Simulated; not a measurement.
Species: Mt I. Configuration: [Rn] 5f14 6d7 7s2 (a chosen configuration; the ground configuration is not known). All-electron calculation, Dirac Kohn-Sham, LDA (Slater exchange, VWN5 correlation), spin-unpolarised, spherical densities, point nucleus; open shells fill j = l - 1/2 first. Program: a radial shooting solver on a logarithmic mesh with Libxc functionals.

Normalised radial functions P(r) = r R(r) (large component), r in bohr:

r	6p1/2	5f7/2	7s1/2
0.002908	0.0848	0.0000	0.0614
0.004814	0.1266	0.0000	0.0561
0.007969	0.1835	0.0002	0.0292
0.01319	0.2377	0.0011	-0.0246
0.02184	0.2224	0.0063	-0.0806
0.03614	0.0277	0.0323	-0.0615
0.05983	-0.2867	0.1333	0.0720
0.09825	-0.1862	0.3920	0.0935
0.1626	0.4161	0.6927	-0.1409
0.2692	-0.0404	0.3490	0.0158
0.4457	-0.5859	-0.7965	0.1845
0.7377	0.7801	-1.2189	-0.3199
1.221	1.0008	-0.6042	0.0493
2.021	0.2434	-0.1221	0.6808
3.319	0.0134	-0.0091	0.5132
5.495	0.0001	-0.0001	0.1315
9.096	0.0000	0.0000	0.0089
15.06	0.0000	0.0000	0.0001

6p1/2: eigenvalue -77.240 eV, 4 radial nodes at r = 0.0378, 0.115, 0.264, 0.572 bohr, <r> = 1.08 bohr, 90 % of the charge inside 1.54 bohr. 5f7/2: eigenvalue -46.534 eV, 1 radial node at r = 0.319 bohr, <r> = 0.789 bohr, 90 % of the charge inside 1.20 bohr. 7s1/2: eigenvalue -8.319 eV, 6 radial nodes at r = 0.0108, 0.0470, 0.122, 0.264, 0.540, 1.18 bohr, <r> = 2.69 bohr, 90 % of the charge inside 3.96 bohr.

The calculation behind this took 0.34 s of wall time on one thread (processor not recorded).
